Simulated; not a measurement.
Intended: Ga (SMILES [Ga]), doublet, PBE/6-31G**.

Input for the program:
Input:
```yaml
crystal:
  periodic: [false, false, false]
  atoms:
    - {symbol: Ga, position_ang: [0.00000000, 0.00000000, 0.00000000]}
basis:
  gaussian:
    orbitals: 6-31G__.json
hamiltonian:
  xc: pbe
```
The basis file holds 6-31G** in the JSON format of the Basis Set Exchange.

Output, abridged:

```
Functional definition: PBE
325 factors; their error is unknown
mean field evaluation 1: about -52361.2923 eV, gradient 1.7e1 eV
mean field evaluation 2: about -52361.0338 eV, gradient 2.4e1 eV
mean field evaluation 4: about -52361.4894 eV, gradient 1.6e0 eV
mean field evaluation 8: about -52361.4847 eV, gradient 2.0e0 eV
mean field evaluation 16: about -52361.4904 eV, gradient 1.4e-5 eV
mean field evaluation 32: about -52361.4904 eV, gradient 3.0e-2 eV
mean field -52361.49036168 eV, -1924.2492788987 hartree, gradient 1.4e-5 eV, S^2 0.750000; 4 other end points of the search recorded, 0 dependent functions left out
reference -52361.49039103 eV, -1924.2492799775 hartree; 16, 15 occupied and 19, 20 virtual orbitals, 325 factors
Total energy: -52361.49039103 eV, -1924.2492799775 hartree
```

### Question
Why isn't this the intended calculation, and what should change?

### Answer
The magnetization block was left out for an open shell. The run ends without an error, but with the result of another method (restricted open-shell): -1924.24928 Eh against -1924.24987 Eh for the correct input (0.371 kcal/mol). Mend: spin_polarized with the unpaired electrons.
```diff
   xc: pbe
+magnetization: {spin_polarized: true, initial_magnetization: 1}
```
